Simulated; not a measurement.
Species: Kr2+. Configuration: [Ar] 3d10 4s2 4p4. Calculated with a radial shooting solver on a logarithmic mesh with Libxc functionals: scalar-relativistic Kohn-Sham, PBE, spin-polarised, spherical densities, point nucleus; open shells are filled with parallel spins first.

Normalised radial functions P(r) = r R(r), r in bohr:

```
   r/bohr * 3d down, o 5s up (the largest magnitude, 1.34, reaches the edge; | marks zero, & curves that meet)
 0.002482                             &
  0.00331                             *o
  0.00438                             *o
 0.005842                             *o
 0.007791                             *o
  0.01039                             *o
  0.01386                             *o
  0.01849                             *o
  0.02466                             *o
  0.03289                             *o
  0.04351                             |&
  0.05803                             o *
   0.0774                            o|  *
   0.1032                           o |     *
   0.1377                           o |         *
   0.1837                            o|              *
   0.2449                             |o                   *
   0.3267                             |  o                      *
   0.4323                             |   o                      *
   0.5765                             |o                      *
    0.769                          o  |                 *
    1.026                       o     |         *
    1.368                        o    |    *
    1.824                             |o*
    2.433                             *       o
    3.246                             *           o
    4.294                             *          o
    5.727                             *     o
    7.639                             * o
    10.19                             &
```

3d down: eigenvalue -106.58 eV, 0 radial nodes, <r> = 0.554 bohr, 90 % of the charge inside 0.906 bohr. 5s up (empty): eigenvalue -12.831 eV, 4 radial nodes at r = 0.0530, 0.215, 0.625, 1.79 bohr, <r> = 3.73 bohr, 90 % of the charge inside 5.33 bohr.

The calculation behind this needed 0.21 s of wall time on one thread (processor not recorded).
